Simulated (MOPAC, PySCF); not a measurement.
C4H7NSi, SMILES `C1C=C[SiH](N)C=1`, neutral singlet in the gas phase. 

Z-matrix (Å, degrees):
```
Si
N 1 1.7366
H 2 1.0172 1 118.24
H 2 1.0172 3 109.74 1 -139.75
H 1 1.5071 2 114.96 3 -68.15
C 1 1.8730 5 109.92 2 -129.44
C 6 1.3534 1 106.20 5 -109.48
H 6 1.0895 7 122.16 1 -177.04
H 7 1.0950 6 123.52 8 0.59
C 7 1.4827 9 119.29 6 179.95
C 10 1.3534 7 117.18 9 -179.95
H 11 1.0895 10 122.15 7 179.36
H 10 1.0950 11 123.53 12 -0.59
```
Charge 0, spin multiplicity 1.

All levels are single points at this geometry (PBE-D3(BJ)/def2-TZVP); Pople sets use spherical d functions. Orbital energies aren't observables, and empty levels follow the basis.

```csv
level,HOMO (eV),LUMO (eV),gap (eV),dipole (D),"vertical IE, Delta-SCF (eV)"
PBE-D3(BJ)/def2-TZVP in PySCF,-5.62,-2.37,3.25,0.80,–
B3LYP/3-21G in PySCF,-6.06,-1.09,4.97,1.20,–
B3LYP/6-311+G** in PySCF,-6.42,-1.70,4.72,0.75,–
B3LYP/6-31G* in PySCF,-6.02,-1.19,4.83,0.93,8.28
B3LYP/LANL2DZ in PySCF,-6.28,-1.39,4.89,0.96,–
BP86/6-31G* in PySCF,-5.33,-2.05,3.29,0.97,–
M06-2X/6-31G* in PySCF,-7.46,-0.19,7.27,0.97,–
PBE/6-31G* in PySCF,-5.25,-1.97,3.29,0.96,–
SVWN5/6-31G* in PySCF,-5.40,-2.14,3.26,1.00,–
HF/6-31G* in PySCF,-8.40,2.66,11.06,0.85,–
HF/STO-3G in PySCF,-6.58,6.58,13.16,1.52,–
PM3 in MOPAC,-8.78,0.15,8.93,1.06,–
PM7 in MOPAC,-9.44,0.01,9.45,0.97,–
```
